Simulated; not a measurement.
One start relaxed at several levels (unnamed code in def2-TZVPD; PBE unrestricted, r2SCAN unrestricted, B3LYP (VWN5) unrestricted, PBE0 unrestricted): [H4NSi]−, multiplicity 1.

```xyz
6

N      1.1930    -0.5511    -0.3616
Si    -0.3122     0.0418    -0.0290
H      1.9543    -0.0781     0.0435
H     -0.7876    -0.0332     1.3976
H     -1.3224    -0.8252    -0.7211
H     -0.7252     1.4458    -0.3294
```
Charge -1, spin multiplicity 1.

Bonds are judged by distance (1.2 times the sum of covalent radii, 1.32 for bridging hydrogen, 1.5 where pieces are held stiffly; atoms across a flat four-ring of two O, N, S or halogen bridges, and doubly bridged s-block atoms, are not joined).

| level | first stationary point | lowering from it (kcal/mol) | final structure | point group | N–Si bonds (Å) | N–H bonds (Å) | Si–H bonds (Å) | lowest mode (cm⁻¹) | rough cost (core-s, shared machine) |
|---|---|---|---|---|---|---|---|---|---|
| PBE | minimum | 0.0 | same bonds | Cs | 1.675 | 1.027 | 1.523 to 1.552 | 269 | 100 |
| r2SCAN | minimum | 0.0 | same bonds | Cs | 1.661 | 1.019 | 1.512 to 1.540 | 272 | 200 |
| B3LYP (VWN5) | minimum | 0.0 | same bonds | Cs | 1.661 | 1.017 | 1.509 to 1.536 | 270 | 100 |
| PBE0 | minimum | 0.0 | same bonds | Cs | (withheld) | (withheld) | (withheld) | (withheld) | 100 |

**Question.** Estimate the withheld PBE0 entries.

**Answer.** 
- PBE0, N–Si bonds (Å): 1.658
- PBE0, N–H bonds (Å): 1.016
- PBE0, Si–H bonds (Å): 1.513 to 1.539
- PBE0, lowest mode (cm⁻¹): 268

No other multiplicity that converged ends lower. At the end point <S²> = 0.00.
